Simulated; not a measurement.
`C=[CH][Ga]([F])[F]`, charge 0, multiplicity 1.

Task: Give a relaxed structure at PBE0-D4/def2-TZVP. (Estimate.)

Result: The calculation gave: 
```xyz
8

C    -0.091   -0.573   -1.305
C     0.623   -0.302   -0.215
Ga   -0.173    0.638    1.258
F     0.612    1.068    2.754
F    -1.838    1.166    1.219
H    -1.132   -0.280   -1.404
H     0.339   -1.104   -2.150
H     1.661   -0.613   -0.157
```
Point group Cs.

Wall time of a run on this molecule: PBE0-D4/def2-TZVP vibrational analysis, 58 s. It ran on 4 threads of Intel Xeon 6975P-C. Shared host; development build.
